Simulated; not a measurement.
Program: an electronic-structure code. Geometries: PBE0-D4/def2-TZVP. ΔE: electronic, gas phase. CCSD(T)/CBS adds triple-zeta CCSD(T) − MP2 to the extrapolated MP2 energy (def2 sets, frozen cores). DFT in def2-TZVPP. Each species was taken in one conformer, which may not be the lowest. Close contacts that the SMILES don't draw, and that count in the energies: S···B 2.15 Å in `CBCS`.

`[OH][Al]([SH])[Cl]` + `CBCS` → `[SH][Al]([SH])[Cl]` + `CBCO`  (redistribution)

`[OH][Al]([SH])[Cl]`:

Cartesian coordinates in Å:
```
O 0.594 0.980 1.328
Al -0.049 0.115 0.039
S 0.883 -1.766 -0.476
Cl -1.696 0.821 -1.040
H 0.254 1.820 1.632
H 0.014 -1.969 -1.482
```

`CBCS`:

```xyz
11

C     0.250   -1.372    0.308
B     0.670    0.139    0.153
C    -0.355    1.301    0.305
S    -0.251    1.118   -1.530
H    -0.827   -1.547    0.218
H     0.539   -1.701    1.315
H     0.766   -2.036   -0.389
H     1.829    0.448    0.088
H    -1.373    1.128    0.643
H    -0.015    2.305    0.545
H    -1.234    0.214   -1.656
```

`[SH][Al]([SH])[Cl]`:

```xyz
6

S    -1.048   -1.708    0.821
Al   -0.001    0.001   -0.001
S     2.153    0.125    0.199
Cl   -1.059    1.517   -0.977
H    -2.237   -1.240    0.403
H     2.191    1.305   -0.445
```

`CBCO`:

Z-matrix (Å, degrees):
```
C
B 1 1.556
H 1 1.097 2 109.8
H 1 1.092 2 115.2 3 122.9
H 1 1.097 2 109.6 3 -114.4
C 2 1.553 1 122.1 3 -123.2
H 2 1.207 1 119.1 3 56.9
O 6 1.414 2 118.7 1 -179.9
H 6 1.104 2 107.4 1 -55.3
H 6 1.104 2 107.4 1 55.6
H 8 0.959 6 107.8 2 0.1
```

Problem. Is it downhill or uphill in electronic energy at CCSD(T)/CBS, and by how much? (Best estimate.)

Solution. Computed: Uphill: ΔE = +0.94 eV.

Problem. What do these levels give: revPBE-D4, BLYP-D4, CAM-B3LYP, CCSD(T)/def2-SVP, MP2/def2-TZVPP, HF/def2-QZVPP? (Best estimate.)

Solution. The calculation gave: revPBE-D4 0.93, BLYP-D4 0.88, CAM-B3LYP 0.82, CCSD(T)/def2-SVP 0.86, MP2/def2-TZVPP 1.07, HF/def2-QZVPP 0.60 eV.

Largest T1 diagnostic among the species: 0.011.

At CCSD(T), def2-SVP lies −0.08 eV from the extrapolated value and def2-TZVPP +0.01 eV. In def2-TZVPP, CCSD(T) changes the Hartree–Fock value by +0.35 eV (the triples alone add +0.06 eV) and MP2 changes it by +0.48 eV.

Wall-clock times of runs on species here (6 to 11 atoms): revPBE-D4/def2-TZVPP single point (4 runs), 1.7 to 4.4 s each; CCSD(T)/def2-SVP single point (4 runs), 1.7 to 6.5 s each; PBE-D4/def2-TZVPP single point (4 runs), 2 to 5.5 s each; MP2/def2-QZVPP single point (4 runs), 12 to 42 s each; PBE0-D4/def2-TZVP relaxation (4 runs), 19 to 55 s each; PBE0-D4/def2-TZVP vibrational analysis (4 runs), 85 s to 3.7 min each. They ran on 2 threads of Arm Neoverse V1 or Arm Neoverse V2 (where recorded). Some hosts were shared with other jobs. The program was a development build.
